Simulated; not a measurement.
WCp2(SH)2 (C10H12S2W), relaxed as a singlet with RKS PBE-D4/def2-SVP, starting from the GFN2-xTB geometry. Force threshold 0.03 eV/Å.

In the def2 sets W takes a core potential; there is no spin–orbit coupling.

Start:

Cartesian coordinates in Å:
```
W -0.043 -0.003 -0.240
C 1.323 -0.578 1.447
C 2.137 -0.069 0.393
C 2.074 -1.013 -0.674
C 1.249 -2.088 -0.274
C 0.749 -1.816 1.014
H 1.324 -0.217 2.470
H 2.834 0.753 0.458
H 2.670 -0.983 -1.578
H 1.061 -2.984 -0.852
H 0.178 -2.501 1.624
C -1.389 0.546 1.638
C -2.203 0.301 0.521
C -1.885 1.289 -0.471
C -0.909 2.172 0.100
C -0.596 1.702 1.379
H -1.443 0.023 2.584
H -3.010 -0.415 0.456
H -2.479 1.504 -1.355
H -0.548 3.084 -0.356
H 0.064 2.185 2.086
S 0.746 1.175 -2.263
H 0.217 0.505 -3.287
S -1.255 -1.478 -1.802
H -0.865 -1.097 -3.018
```

| step | energy (eV) | largest force component (eV/Å) | SCF passes |
| --- | --- | --- | --- |
| 1 | -34028.7314 | 0.932 | 26 |
| 2 | -34028.9804 | 0.800 | 28 |
| 3 | -34029.0767 | 0.683 | 26 |
| 4 (rejected) | -34029.0749 | 0.460 | 29 |
| 5 | -34029.1100 | 0.082 | 22 |
| 6 | -34029.1145 | 0.060 | 23 |
| 7 | -34029.1177 | 0.041 | 23 |
| 8 | -34029.1212 | 0.056 | 22 |
| 9 | -34029.1216 | 0.028 | 23 |

Force components are those of the run's own axes.

End:

Cartesian coordinates in Å:
```
W -0.0520 -0.0130 -0.2447
C 1.2486 -0.6645 1.5012
C 2.1367 -0.0675 0.5310
C 2.1771 -0.9664 -0.5902
C 1.3066 -2.0527 -0.3416
C 0.6884 -1.8735 0.9408
H 1.0772 -0.2972 2.5184
H 2.7515 0.8308 0.6579
H 2.7206 -0.7906 -1.5239
H 1.0681 -2.8499 -1.0528
H 0.0040 -2.5732 1.4340
C -1.3204 0.6223 1.6847
C -2.1975 0.3183 0.6057
C -1.9389 1.2924 -0.4312
C -0.9273 2.1968 0.0410
C -0.5356 1.7740 1.3340
H -1.2477 0.0561 2.6206
H -2.9440 -0.4821 0.5714
H -2.4316 1.3355 -1.4068
H -0.4950 3.0275 -0.5263
H 0.2630 2.2228 1.9379
S 0.7431 1.0947 -2.2672
H 0.1373 0.3604 -3.2630
S -1.2993 -1.4745 -1.7400
H -0.9328 -1.0265 -2.9908
```

By distances, no bond broke or formed. The bond that changes most is W1–C4, from 2.39 to 2.45 Å (atoms count from 1).

No frequencies were taken in this run, so the end may be a saddle point.

It took 57 s on 4 threads of Intel Xeon Platinum 8259CL on a shared host, peak host memory 0.62 GiB.
